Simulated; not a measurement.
A made-up structure of CH4BNSi, closed shell:

```xyz
8
angstrom
B 0.2069 2.3617 0.1673
C 0.0681 0.7291 0.0487
N -0.0469 -0.5853 -0.0443
Si -0.1742 -2.4465 -0.2014
H -0.4085 3.1172 -0.7432
H 0.9289 2.8643 1.1696
H 0.4918 -3.1674 0.9159
H -1.0661 -2.8731 -1.3125
```

It is relaxed with PBE-D4/def2-SVP and then PBE0-D4/def2-TZVP. Atoms count as bonded within 1.22 times the sum of their covalent radii (H–H: 0.88 Å). The end point is not checked to be a true minimum.

Does its bonding change? (A judgement: the text doesn't fix the answer.)

The calculation gives: No: no bond forms or breaks.

Where it ends: The first stage lowers the energy by 1.89 eV in 8 steps. It ends as CH₄BNSi ([BH2][C][N][SiH2]):
| atom | x (Å) | y (Å) | z (Å) |
| --- | --- | --- | --- |
| B1 | 0.1709 | 2.1089 | 0.1592 |
| C2 | 0.0916 | 0.6497 | 0.0218 |
| N3 | -0.0019 | -0.5241 | -0.0679 |
| Si4 | 0.1809 | -2.1971 | -0.4167 |
| H5 | -0.3985 | 2.7839 | -0.6400 |
| H6 | 0.7956 | 2.5582 | 1.0681 |
| H7 | 0.2763 | -2.8212 | 0.9327 |
| H8 | -1.1148 | -2.5583 | -1.0571 |

Labels in which every atom is bracketed show which atoms are joined, not bond orders.

For scale, one of the runs: PBE0-D4/def2-TZVP relaxation, 154 basis functions, launched by `dft run in.yaml --threads 2 --pin off --events-out ev --progress --plain --max-ram 4352MiB`. Hardware: 2 CPU threads of an Intel Xeon Platinum 8259CL, shared host. Wall time about 36 s.
